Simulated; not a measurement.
## Telling isomers of ClFH3SbSi apart by their spectra

These gas-phase data were calculated for one isomer of ClFH3SbSi at PBE0-D4/def2-SVP (harmonic, unscaled wavenumbers; equilibrium rotational constants with average atomic masses):

```
rotational constants            : 3.882, 1.003, 0.8411 GHz
all wavenumbers above 1500 cm⁻¹ : 2249, 1966, 1957
```

Candidates:

(1) `[F][Sb]([SiH3])[Cl]`, a singlet
(2) `F[SiH2][SbH][Cl]`, a singlet
(3) `F[Si@H](Cl)[SbH2]`, a singlet

Q: Which structure fits?

A: Candidate (3). 1 mode lies between 2000 and 2380 cm⁻¹, one for each Si–H bond, while (1) has 3, (2) has 2.

The same quantities for all candidates:

```tsv
	rotational constants (GHz)	wavenumbers above 1500 cm⁻¹	E above the lowest, PBE0-D4/def2-SVP (kcal/mol)
(1)	2.331, 1.872, 1.363	2263, 2239, 2222	30.5
(2)	3.161, 1.341, 0.9634	2267, 2244, 1947	12.0
(3)	3.882, 1.003, 0.8411	2249, 1966, 1957	0.0
```

Harmonic stretches to hydrogen usually lie a few per cent above observed fundamentals. Each candidate is one conformer. Atoms past krypton carry core potentials. Programs: an electronic-structure code.

Time and hardware: 6 timed runs behind this (inputs of 7 atoms) took 15 to 42 s of wall time each (median 30 s), on 2 threads of Intel Xeon 6975P-C (Granite Rapids). The hosts were shared with other jobs. The program was a development build.
